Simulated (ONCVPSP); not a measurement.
**Pseudopotential generation for Mo: ONCV, revPBE, scalar-relativistic.**

| Item | Value |
| --- | --- |
| Element | molybdenum (Mo) |
| Generator | ONCVPSP 4.0.1 |
| Type | optimised norm-conserving Vanderbilt (ONCV) |
| Functional | revPBE |
| Relativity | scalar-relativistic |
| Frozen core | [Kr] |
| Valence charge | 6 |
| Reference configuration | 4d5 5p1 |
| Partial waves | s scattering state at 0.28 Ha: rc 3.30 bohr, ncon 5, nbas 9, qcut 2 1/bohr, 2 projectors, debl 0.5 Ha; 5p: rc 3.60 bohr, ncon 5, nbas 9, qcut 2.4 1/bohr, 2 projectors, debl 3 Ha; 4d: rc 2.15 bohr, ncon 3, nbas 7, qcut 7.8 1/bohr, 2 projectors, debl 0.6 Ha |
| Local potential | polynomial inside 2.00 bohr (lpopt 5, dvloc0 2 Ha) |
| Core correction | Teter function, fcfact 3, rcfact 1.75 |

In the s channel the program set the typed energies aside and used 0.050, 0.550 Ha.

All-electron outer shells of the reference configuration (revPBE, scalar-relativistic, ld1.x):

| shell | level (eV) | outermost node (bohr) | outermost maximum (bohr) |
| --- | --- | --- | --- |
| 4p | -39.83 | 0.52 | 1.08 |
| 4d | -4.99 | 0.53 | 1.38 |
| 5p | -1.68 | 1.54 | 4.00 |

Results:

```json
{
 "Cutoffs needed": "18 Ha and 21 Ha (the cutoffs (Ha) at which the residual kinetic energy of the hardest occupied pseudo-wave falls to 1 and 0.1 mHa per electron)",
 "Ghost test": "no bound ghost flagged but for a GHOST(-) flag that falls on a real empty level of the atom; GHOST(+) flagged for s at 40.9 eV, p at 96.8 eV",
 "Configuration tests": "1 of 4 tests not solved or not reliable",
 "rms error of d²Exc/dni dnj": "7.03 mHa without and 2.36 mHa with the model core"
}
```

Generation and tests took about 6.8 s on one core of a shared server CPU.
